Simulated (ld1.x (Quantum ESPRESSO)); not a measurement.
# Sn (Z = 50): ultrasoft pseudisation with PBE, scalar-relativistic reference atom.

- Element: tin
- Generator: ld1.x (Quantum ESPRESSO) 7.5
- Type: ultrasoft
- Functional: PBE
- Relativity: scalar-relativistic
- Frozen core: [Ar] 3d10
- Valence charge: 22
- Reference configuration: 4s2 4p6 4d10 5s1 5p3
- Partial waves: 4s (bound): rcut 1.10, rcutus 1.45 bohr; 5s (bound): rcut 1.10, rcutus 1.45 bohr; 4p (bound): rcut 1.15, rcutus 1.20 bohr; 5p (bound): rcut 1.15, rcutus 1.20 bohr; 4d (bound): rcut 0.90, rcutus 1.25 bohr; 4d channel at 1.55 Ry: rcut 0.90, rcutus 1.25 bohr
- Local potential: all-electron potential smoothed inside 1.40 bohr (lloc = -1)
- Core correction: Bessel-smoothed model core inside 0.75 bohr
- Augmentation charge: PSQ, radius 0.75 bohr

All-electron outer shells of the reference configuration (PBE, scalar-relativistic, ld1.x):

| shell | level (eV) | outermost node (bohr) | outermost maximum (bohr) |
| --- | --- | --- | --- |
| 3p | -700.35 | 0.14 | 0.30 |
| 3d | -474.96 | – | 0.25 |
| 4s | -135.48 | 0.40 | 0.74 |
| 4p | -91.24 | 0.41 | 0.79 |
| 4d | -27.32 | 0.39 | 0.88 |
| 5s | -11.41 | 0.98 | 1.99 |
| 5p | -4.32 | 1.09 | 2.52 |

**Question.** Is the overlap operator S = 1 + Σ q|β⟩⟨β| positive definite (Bessel basis up to 400 Ry)?

**Answer.** No: its lowest eigenvalue is -2.467, in the p channel, so the generalised eigenproblem breaks down once the basis is large enough.

**Question.** Tests: 4s2 4p6 4d10 5s2 5p2; 4s2 4p6 4d10 5s2 5p1; 4s2 4p6 4d10 5s2 5p0; 4s2 4p6 4d10 5s0 5p0; 4s2 4p6 4d10 5s1 5p2; 4s2 4p6 4d10 5s1 5p0; 4s2 4p6 4d9 5s2 5p3. Which has the largest error in its energy relative to the reference configuration, and how large is it?

**Answer.** 4s2 4p6 4d10 5s0 5p0, with -17 meV (all-electron minus pseudo) on +85.95 eV.

The ghost test of this file was not conclusive. Its overlap operator is not positive definite in a basis up to 400 Ry (lowest eigenvalue p -2.47), so the file is unfit for use: the generalised eigenproblem breaks down once the basis is large enough, and its test numbers describe a broken file.

The run behind this took 3.6 s on one thread (processor not recorded).
